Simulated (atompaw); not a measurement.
**Building the PAW (atompaw) potential for tin (Sn) (LDA (PW92), scalar-relativistic).**

Input for atompaw 4.2.0.5:

```
Sn 50
LDA-PW scalarrelativistic loggrid 1500 logderivrange -4 5 226
5 5 4 0 0 0
5 0 1
5 1 3
0 0 0
c
c
c
c
v
c
c
c
v
c
v
2
2.95 2.55 2.10 2.75
y
-0.25
n
y
0.05
n
y
-1.55
n
custom polynom vanderbiltortho sinc
3 0 troulliermartins
1.75
2.95
2.95
2.95
0.95
0.95
PWSCFOUT
UPFDX 0.0125d0 UPFXMIN -7.d0 UPFZMESH 50.d0
END
```

Command:

```bash
atompaw < Sn.input > Sn.log
```

Resulting log (summary file):

```
[... start of the log left out ...]
   Valence                  :     -430.49905408733127

 PAW parameters:
       lmax =            2
         rc =    2.9604204560142104
        irc =         1121
   rc_shape =    2.5534658673978812
    rc_vloc =    2.1087083760710090
    rc_core =    2.7614089189446438
   Vloc: Norm-conserving Troullier-Martins with l= 3;e=   0.0000E+00
   Projector type: polynomial pseudization + Vanderbilt ortho.
   Sinc^2 compensation charge shape zeroed at   2.5535E+00

 Number of basis functions     6
 No.   n  nodes  l      Energy         Cp coeff         Occ
  1    5    4    0   -0.8588312E+00  0.4560758E+01  0.1000000E+01
  2  999    5    0   -0.2500000E+00  0.1149747E-02  0.0000000E+00
  3    5    3    1   -0.3291400E+00  0.1906754E+04  0.3000000E+01
  4  999    4    1    0.5000000E-01  0.2440848E+03  0.0000000E+00
  5    4    1    2   -0.2011538E+01  0.3059131E+03  0.1000000E+02
  6  999    2    2   -0.1550000E+01  0.4757773E+03  0.0000000E+00

 Eigenvalues of overlap operator (in the basis of projectors):
    1       -8.56862960E-05
    2        3.05496024E-01
    3        1.64022903E+00
    4        9.34670328E+01
    5        2.27119745E+03
    6        1.37207467E+04

The overlap operator has at least one negative eigenvalue!
It might be not positive definite...
Program is stopping.
This probably means that your projectors are too similar
or that your PAW basis is incomplete.
Advice: try to change your input parameters (f.i. : reference energies).
```

The run stopped because the overlap operator built from these waves and projectors is not positive definite.

The run took about 3.7 s on one core of a shared server CPU.
